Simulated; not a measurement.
Program: an electronic-structure code.

input.yaml

```yaml
crystal:
  periodic: [false, false, false]
  atoms:
    - { symbol: B, position_ang: [0.869335, -1.467238, 1.226569] }
    - { symbol: C, position_ang: [-0.22282, -0.597032, 0.928639] }
    - { symbol: S, position_ang: [-1.021226, -0.317072, -0.499725] }
    - { symbol: O, position_ang: [-0.152204, 1.097827, -1.218086] }
    - { symbol: H, position_ang: [0.526914, 1.283514, -0.437398] }
basis:
  gaussian: { orbitals: STO-3G }
hamiltonian:
  xc: pbe
md:
  timestep: 0.5
  n_steps: 25
  ensemble: nvt
  temperature: 700.0
  initial_velocities: maxwell_boltzmann
  seed: 422372
scf:
  lower_state_search: "off"
```

Launched with:

```bash
$ dft run input.yaml --threads 1 --pin off --max-ram 2048MiB --backend cpu --events-out ev --progress --plain --runs-dir out
```

Task: What does the program answer?

Result: The input was rejected before any iteration.

```
Error: YAML parse error: error: line 16 column 13: unknown variant `nvt`, expected one of nve, nve_milne, nvt_langevin, nvt_nose_hoover, npt_langevin
  --> <input>:16:13
   |
14 |   timestep: 0.5
15 |   n_steps: 25
16 |   ensemble: nvt
   |             ^ unknown variant `nvt`, expected one of nve, nve_milne, nvt_langevin, nvt_nose_hoover, npt_langevin
17 |   temperature: 700.0
18 |   initial_velocities: maxwell_boltzmann
```

Cost: the PBE/STO-3G dynamics run behind this (5 atoms in its input) lasted 0.02 s of wall time on one thread of Arm Neoverse V1. The host was shared with other jobs. The program was a development build.
